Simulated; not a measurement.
Problem. All-electron atom: Fr2+ in [Hg] 6p5. All-electron calculation, Dirac Kohn-Sham, PBE, spin-unpolarised, spherical densities, finite nucleus; open shells fill j = l - 1/2 first; Fermi nuclear charge, rms radius 5.6951 fm. Program: a radial shooting solver on a logarithmic mesh with Libxc functionals. Some entries of the table are withheld. Estimate them.

orbital,occ.,eigenvalue (hartree),<r> (bohr)
1s1/2,2,-3715.970,(1)
2s1/2,2,-679.6462,0.06149
2p1/2,2,-654.6050,0.05011
2p3/2,4,-547.7102,0.05967
3s1/2,2,-168.0593,0.1599
3p1/2,2,-156.5972,0.1506
3p3/2,4,-132.3427,0.1679
3d3/2,4,-113.6560,0.1453
3d5/2,6,-108.6010,0.1505
4s1/2,2,-41.09100,0.3501
4p1/2,2,-36.00049,0.3495
4p3/2,4,-29.86498,0.3849
4d3/2,4,-21.60857,0.3850
4d5/2,6,-20.46677,0.3960
4f5/2,6,-9.67451,0.3944
4f7/2,8,-9.39449,0.4001
5s1/2,2,-8.68786,0.7508
5p1/2,2,-6.81643,(2)
5p3/2,4,-5.50193,(3)
5d3/2,4,-2.79474,1.015
5d5/2,6,-2.61186,1.047
6s1/2,2,-1.59565,1.740
6p1/2,2,-1.11450,1.985
6p3/2,3,-0.92981,2.224

Solution. 
(1) 1s1/2 <r> (bohr): 0.01481
(2) 5p1/2 <r> (bohr): 0.7892
(3) 5p3/2 <r> (bohr): 0.8716

Timing: the run behind this took 0.18 s of wall time on one thread (processor not recorded).
